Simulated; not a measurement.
`F[SiH]([SeH])O[SiH3]` + H₂ → `F[SiH2]O[SiH3]` + H₂Se at 600 K and 1 bar (hydrogenolysis of the Si–Se bond).

Isolated molecules relaxed with PBE0-D4/def2-TZVP; ΔE leaves out vibrations. CBS: MP2 limit from def2 TZ/QZ plus the TZ coupled-cluster correction, frozen cores. This one scheme is used for every species. For Se outer-core shells are correlated without core-valence functions, which leaves a few kJ/mol of doubt a bond. Scalar relativity is left out up to krypton. One conformer a species, not always the lowest.

```csv
species,CCSD(T)/CBS energy (Eh),H − E (kJ/mol),S (J/(mol·K))
`F[SiH]([SeH])O[SiH3]`,-3157.02257,202.8,507.6
H₂,-1.17544,43.9,150.8
`F[SiH2]O[SiH3]`,-756.28164,188.3,432.9
H₂Se,-2401.89790,57.0,244.8
```

H − E and S are ideal-gas, rigid-rotor, harmonic terms from PBE0-D4/def2-TZVP, for one conformer and one mirror image of each species. The MP2-based limit puts H₂ 0.8 mEh under its directly extrapolated value; such offsets cancel only in part. 1 Eh = 2625.50 kJ/mol, R = 8.31446 J/(mol·K).

Problem. By hand: ΔE, ΔH, ΔS and ΔG.

Solution. ΔE = (-756.28164) + (-2401.89790) − (-3157.02257) − (-1.17544) = 0.01847 Eh = 48.5 kJ/mol. Δ(H − E) = 188.3 + 57.0 − 202.8 − 43.9 = -1.4, so ΔH = 47.1 kJ/mol. ΔS = 432.9 + 244.8 − 507.6 − 150.8 = 19.3 J/(mol·K). ΔG = 47.1 − 600 × (19.3)/1000 = 35.5 kJ/mol.

Problem. By hand: the equilibrium constant, and the temperature at which ΔG would vanish if ΔH and ΔS stayed fixed.

Solution. log₁₀ K = −ΔG/(RT ln 10) = -3.1. ΔG = 0 at ΔH/ΔS = 2440 K, though so small a ΔS makes that figure unsure.

ΔH outweighs TΔS. A doubt of 5 kJ/mol in ΔE shifts log₁₀ K by 0.4 here. Other conformers and mirror images would add mixing entropy, several J/(mol·K) or more a flexible species. Modes under 60 cm⁻¹, often nearly free rotors, make the harmonic entropy too high. These are equilibria of isolated gas molecules and say nothing of rates. Largest T1 diagnostic: 0.011 (customary marks: 0.02 for closed shells, 0.045 for open ones).

Wall-clock times of runs on species here (2 to 10 atoms): PBE0-D4/def2-TZVP relaxation (4 runs), 0.15 s to 2.9 min each; PBE0-D4/def2-TZVP vibrational analysis (4 runs), 0.15 s to 2.3 min each. They ran on 2 to 4 threads of AMD EPYC 7R13 (where recorded). Some hosts were shared, so the times are rough. The program was a development build.
